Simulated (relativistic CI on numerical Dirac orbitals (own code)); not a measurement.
**Energy levels of Lr¹²⁺**

These numbers are calculated, not measured: Dirac-Coulomb-Breit CI, separate exchange-only KLI orbitals for each configuration, model QED (radiative potential, 1s self-energy scaled to tabulated hydrogen-like ionisation energies), unscaled Slater integrals (own radial code, finite nucleus).

Configurations in the expansion (outside the closed core [Xe] 4f14 5d10 6p6): 5f5 6s2, 5f7, 5f6 6s, 5f4 6s2 7s, 5f4 6s2 7p, 5f6 7s, 5f3 6s2 7s2, 5f5 7s2. Levels of other configurations are missing.

The lowest level is 5f5 6s2 6H°_5/2, with 41 % of that term; Hund's rules for 5f5 6s2 give 6H° with J = 5/2, in agreement.

```tsv
No.	Configuration	Term	J	E (cm⁻¹)	%	Next component (%)
1	5f5 6s2	6H°	5/2	0.0	41	35 4G°
2	5f5 6s2	6H°	7/2	16186.5	65	26 4G°
3	5f5 6s2	6H°	5/2	22108.0	26	24 6F°
4	5f5 6s2	6F°	3/2	23894.0	50	29 4F°
5	5f5 6s2	6F°	1/2	26649.5	66	25 4D°
6	5f5 6s2	6H°	9/2	27339.7	69	11 4G°
7	5f5 6s2	6H°	11/2	34077.3	51	20 4I°
8	5f5 6s2	6F°	7/2	34807.8	48	20 4F°
9	5f5 6s2	4M°	15/2	35141.8	22	21 2L°
10	5f5 6s2	6H°	13/2	37910.1	30	27 4I°
11	5f5 6s2	6F°	9/2	43226.0	43	15 4G°
12	5f5 6s2	6F°	5/2	46589.5	49	16 2F°
13	5f5 6s2	6F°	11/2	50002.6	22	22 4G°
14	5f5 6s2	6H°	15/2	51309.9	34	33 4M°
15	5f5 6s2	4I°	9/2	51374.8	45	19 2H°
16	5f5 6s2	4F°	3/2	51705.5	59	30 6F°
17	5f5 6s2	4P°	5/2	52519.2	27	21 6P°
18	5f5 6s2	4L°	13/2	53597.7	41	36 6H°
19	5f5 6s2	4K°	11/2	53690.6	34	25 6F°
20	5f5 6s2	2P°	1/2	58112.3	65	23 6F°
21	5f5 6s2	4G°	7/2	58894.9	35	22 4H°
22	5f5 6s2	4M°	17/2	59223.4	60	18 4L°
23	5f5 6s2	6P°	3/2	60070.6	44	35 4P°
24	5f5 6s2	2G°	7/2	63855.5	37	22 4G°
25	5f5 6s2	4G°	9/2	65852.4	38	33 4H°
26	5f5 6s2	4L°	15/2	66344.5	52	25 4K°
27	5f5 6s2	4I°	9/2	66931.7	30	21 6F°
28	5f5 6s2	4M°	19/2	67677.9	48	25 2N°
29	5f5 6s2	4H°	11/2	68734.0	29	21 4I°
30	5f5 6s2	4G°	5/2	70225.8	36	25 4F°
```

Energies count from the lowest computed level; ° marks odd parity.

The mean weight of the leading LS term, summed over parents, in these 30 levels is 43 %, and that of the leading jj configuration (from the same eigenvectors) 68 %, so jj coupling describes them better and the LS labels are nominal.

At this charge energies of transitions that change n are usually good to better than 1 %, and those within a shell (Δn = 0) to a few per cent. Terms inside the open d or f shell come out 10 to 20 % too wide with unscaled integrals. Levels and lines within the n = 5 or 6 shells can be off by up to 10 % or somewhat more, and those that change n by about 2 %, since core polarisation is missing.

LS names give the leading component of a level, which can be under half, so a name can repeat, a term be missing and a line seem to break the LS rules.

Time and hardware: the run behind this needed 1.4 s of wall time on one thread (processor not recorded).
